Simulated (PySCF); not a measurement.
A mixed set of molecules. The calculation used TDDFT B3LYP/def2-SVPD, vertical, gas phase, core orbitals frozen in the response (PySCF). Geometries: PBE0-D3(BJ)/def2-SVP; one conformer of each isolated species. Triplets are in the Tamm–Dancoff approximation. Ions are computed without counter-ions or solvent.

Task: Rank by computed lowest singlet excitation energy, lowest first.
A. `CC#[N]->[Cu][C]#N`
B. `CC(F)(F)c1ccccc1`
C. `CC(C)[c+]1cc1`
D. `CC#CB(F)F`
E. `FB(F)C1C=C1`
F. `[H]/N=C\[SiH2]C=O`

Result: F (3.16 eV), A (4.39 eV), D (5.03 eV), B (5.36 eV), E (5.70 eV), C (6.00 eV).

| SMILES | S1 (eV) | gap (eV) | T1 (eV) | α (au) | first f ≥ 0.01 (nm) | LUMO (eV) | S1 mainly |
| --- | --- | --- | --- | --- | --- | --- | --- |
| [H]/N=C\[SiH2]C=O | 3.16 | 4.67 | 2.49 | 65.4 | 235 | -2.35 | H→L (83%) |
| CC#[N]->[Cu][C]#N | 4.39 | 5.40 | 4.19 | 71.4 | 282 | -1.61 | H→L/L+1 (≥95%) |
| CC#CB(F)F | 5.03 | 6.57 | 4.49 | 50.8 | 211 | -1.42 | H→L (99%) |
| CC(F)(F)c1ccccc1 | 5.36 | 6.47 | 4.12 | 93.4 | 206 | -0.88 | H-1→L (52%) |
| FB(F)C1C=C1 | 5.70 | 6.55 | 4.01 | 45.6 | 217 | -0.87 | H→L (84%) |
| CC(C)[c+]1cc1 | 6.00 | 6.83 | – | 60.8 | 197 | -7.20 | H→L (90%) |

H and L stand for HOMO and LUMO; a dash means that no computed state gives the value. A slash joins orbitals within 0.01 eV of each other, whose weights are summed (≥ marks a lower bound).

- `[H]/N=C\[SiH2]C=O`: Löwdin shares by element: HOMO oxygen 37%, nitrogen 17%, carbon 15% or more, silicon 11% (atoms not listed hold the other 20%); LUMO carbon 32% or more, oxygen 29%, silicon 11%, nitrogen 9% (atoms not listed hold the other 19%).
- `CC#[N]->[Cu][C]#N`: for S1 the Löwdin share of copper is 69% in HOMO and 12% in LUMO (metal-to-ligand charge transfer by this measure).
- `CC#CB(F)F`: Löwdin shares by element: HOMO carbon 88%; LUMO carbon 44% or more, boron 27%, fluorine 9% or more (atoms not listed hold the other 20%).
- `CC(F)(F)c1ccccc1`: Löwdin shares by element: HOMO (one of a set within 0.03 eV) carbon 75% or more (atoms not listed hold the other 25%); LUMO carbon 66% or more (atoms not listed hold the other 34%).
- `FB(F)C1C=C1`: Löwdin shares by element: HOMO carbon 77%, hydrogen 8% or more (atoms not listed hold the other 16%); LUMO carbon 72%, boron 8% (atoms not listed hold the other 19%).
- `CC(C)[c+]1cc1`: Löwdin shares by element: HOMO carbon 53% or more, hydrogen 12% or more (atoms not listed hold the other 35%); LUMO carbon 90% or more, hydrogen 5% or more.

Timing: 6 timed runs behind this (TDDFT B3LYP/def2-SVPD; inputs of 9 to 18 atoms) took 23 s to 5.3 min of wall time each (median 32 s), on one thread of Arm Neoverse V1 or Arm Neoverse V2 (where recorded). Some hosts were shared with other jobs, which can slow a run.
